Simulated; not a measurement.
The same atomization along the group B, Ga, In.

Calculated with an electronic-structure code (gas phase, PBE0-D4/def2-TZVP geometries, no zero-point term in ΔE). CCSD(T)/CBS adds triple-zeta CCSD(T) − MP2 to the extrapolated MP2 energy (def2 sets, frozen cores). This one scheme is used for every species, atoms too. DFT in def2-TZVPP. B3LYP here is the variant with VWN-RPA as its local correlation; programs differ in this. No spin–orbit coupling; open shells (•) take unrestricted orbitals. Spin–orbit coupling would lower the free atoms: a little for B, C; clearly for Ga; strongly for In. def2 core potentials past Kr. For Ga, In outer-core shells are correlated without core-valence functions, so the limit isn't a true one: a few kJ/mol of doubt a bond, and 10 to 20 or more in all where bonds break to atoms. Scalar relativity is left out up to krypton.

```
                                   reaction  CCSD(T)/CBS(def2) (eV)
          `N#CB(C#N)C#N` → 3 C• + B• + 3 N•                       ?
`N#[C][Ga]([C]#N)[C]#N` → 3 C• + Ga• + 3 N•                   35.49
`N#[C][In]([C]#N)[C]#N` → 3 C• + In• + 3 N•                   34.36
```

(1) Fill in the missing values. (An estimate is asked.)

Largest T1 diagnostic: 0.016, for `N#CB(C#N)C#N`.

Results:

(1) The program gave: `N#CB(C#N)C#N` → 3 C• + B• + 3 N•: +38.90 eV.

For atomizations the MP2-based limit and the directly extrapolated one differ by several kJ/mol either way, and by 10 to 25 for some Ge, Se and Sn compounds, so smaller differences from it don't rank the levels.

Wall times of runs on species here (7 atoms): PBE0-D4/def2-TZVPP single point (3 runs), 3.8 to 4 s each on 2 to 4 threads; CCSD(T)/def2-TZVPP single point (3 runs), 11 s to 3.3 min each on 2 to 4 threads, plus one NVIDIA H100 GPU for one of the runs. They ran on AMD EPYC 7R13 or Arm Neoverse V2 (where recorded). Some hosts and some GPUs were shared, and the program was a development build.
